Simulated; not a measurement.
Reactions of C$_{2}$H$_{6}$OSi$_{2}$, SMILES `O[SiH2]C#C[SiH3]`.

Calculated with an electronic-structure code (gas phase, PBE0-D4/def2-TZVP geometries, no zero-point term in ΔE). CBS: MP2 limit from def2 TZ/QZ plus the TZ coupled-cluster correction, frozen cores. This one scheme is used for every species. One conformer a species, not always the lowest.

Q: Order these by ΔE at CCSD(T)/CBS, lowest first. (An estimate is asked.)
A. `O[SiH2]C#C[SiH3]` → `C#C[SiH2]O` + `[SiH2]`
B. `O[SiH2]C#C[SiH3]` + `S=COCS` → `O[SiH2]OCS` + `[SiH3]C#CC=S`
C. `O[SiH2]C#C[SiH3]` → `[SiH3]C1=CO[SiH2]1`
D. `O[SiH2]C#C[SiH3]` + `COCO` → `OCO[SiH2]O` + `CC#C[SiH3]`
E. `O[SiH2]C#C[SiH3]` → `C#C[SiH3]` + `O[SiH]`
F. `O[SiH2]C#C[SiH3]` + `OB(O[SiH3])O[SiH3]` → `[SiH3]OB(O[SiH3])O[SiH3]` + `C#C[SiH2]O`
G. `O[SiH2]C#C[SiH3]` → `OC#C[SiH3]` + `[SiH2]`
H. `O[SiH2]C#C[SiH3]` + `CC([SiH3])CO` → `O[SiH2]C#C[SiH2]O` + `CC(C)[SiH3]`

A: H (-176.7 kJ/mol), D (-137.9 kJ/mol), B (-85.9 kJ/mol), F (-66.9 kJ/mol), C (+46.7 kJ/mol), E (+226.2 kJ/mol), A (+271.8 kJ/mol), G (+458.2 kJ/mol).

Largest T1 diagnostic: 0.016, for `S=COCS`.

Wall times of runs on species here: PBE0-D4/def2-TZVP vibrational analysis (11 runs), 0.9 s to 4.1 min each. They ran on 2 to 4 threads of various AMD EPYC and Arm Neoverse processors (where recorded), plus one NVIDIA H100 GPU for one of the runs. Some shared hosts and GPUs; development build.
